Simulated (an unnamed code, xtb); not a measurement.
**C5H5Cl3: which of two isomers lies lower**

We compare a, `C=CC(=C)C(Cl)(Cl)Cl`, a singlet, with b, `C=C=C(CCl)C(Cl)Cl`, a singlet. Both are isolated molecules in the gas phase, relaxed with B3LYP/def2-SVP; the shapes shown needn't be the lowest conformers.

a (Å):

```yaml
atoms:
  - { symbol: C, position_ang: [-0.3086, 3.2229, -0.8799] }
  - { symbol: C, position_ang: [-1.0086, 2.2563, -0.2693] }
  - { symbol: C, position_ang: [-0.9790, 0.7908, -0.4589] }
  - { symbol: C, position_ang: [-1.7940, 0.0249, 0.2914] }
  - { symbol: C, position_ang: [-0.0402, 0.1668, -1.4872] }
  - { symbol: Cl, position_ang: [1.6769, 0.5708, -1.0862] }
  - { symbol: Cl, position_ang: [-0.4244, 0.7940, -3.1399] }
  - { symbol: Cl, position_ang: [-0.1516, -1.6288, -1.5682] }
  - { symbol: H, position_ang: [0.4311, 3.0293, -1.6569] }
  - { symbol: H, position_ang: [-0.4715, 4.2672, -0.6007] }
  - { symbol: H, position_ang: [-1.7285, 2.5584, 0.4990] }
  - { symbol: H, position_ang: [-1.8258, -1.0598, 0.2060] }
  - { symbol: H, position_ang: [-2.4571, 0.4968, 1.0205] }
```

b (Å):

| atom | x (Å) | y (Å) | z (Å) |
| --- | --- | --- | --- |
| C | 2.3138 | 1.0485 | -1.6973 |
| C | 1.1807 | 1.2672 | -1.0858 |
| C | 0.0552 | 1.5103 | -0.4468 |
| C | 0.0551 | 2.2863 | 0.8452 |
| C | -1.2916 | 1.0283 | -0.9344 |
| Cl | -0.8744 | 3.8474 | 0.6972 |
| Cl | -1.9653 | -0.2087 | 0.2194 |
| Cl | -1.2648 | 0.3847 | -2.5984 |
| H | 2.9180 | 0.1609 | -1.4771 |
| H | 2.6883 | 1.7382 | -2.4625 |
| H | 1.0754 | 2.5474 | 1.1469 |
| H | -0.4370 | 1.7168 | 1.6450 |
| H | -2.0130 | 1.8531 | -0.9194 |

Task: Which of the two would you expect CCSD(T)/def2-SVP + ΔMP2/def2-TZVPP electronic energies to favour?

Result: Structure a; the calculation gives E(b) − E(a) = +4.2 kcal/mol.

The same difference at several levels:

```tsv
level	geometry	E(b) − E(a) (kcal/mol)	departure from the last row (kcal/mol)	job, with rough time for the two
GFN2-xTB	GFN2-xTB	+4.5	+0.3	optimisation
HF/STO-3G	GFN2-xTB	−5.2	−9.4	single point, 0.92 s
r2SCAN-D4/def2-SVP	GFN2-xTB	+4.2	0.0	single point, 6.3 s
B3LYP/def2-SVP	B3LYP/def2-SVP	+2.0	−2.2	optimisation, 60 s
HF/def2-SVP	B3LYP/def2-SVP	−0.9	−5.1	part of the CCSD(T) run
MP2/def2-SVP	B3LYP/def2-SVP	+6.4	+2.2	part of the CCSD(T) run
CCSD(T)/def2-SVP	B3LYP/def2-SVP	+5.6	+1.4	single point
CCSD(T)/def2-SVP + ΔMP2/def2-TZVPP	B3LYP/def2-SVP	+4.2		single point, 2.1 min
```

As drawn, both hold the same kinds of bond in the same numbers.

HF/STO-3G, HF/def2-SVP put the two in the other order. The largest departure from CCSD(T)/def2-SVP + ΔMP2/def2-TZVPP is that of HF/STO-3G, 9.4 kcal/mol. The last row adds to CCSD(T) the change of the MP2 difference between the two basis sets, here −1.4 kcal/mol.

With thermal terms from frequencies at re-optimised GFN2-xTB minima (ideal gas, soft modes damped towards free rotors, one conformer each, 298.15 K, 1 atm): the zero-point term adds −0.2 kcal/mol; ΔH is +4.2 and ΔG +3.1 kcal/mol.

The correlated steps freeze 20 core orbitals. Programs: unnamed code, xtb 6.7.1; the last row on 4 threads of Arm Neoverse V1 on a shared host.
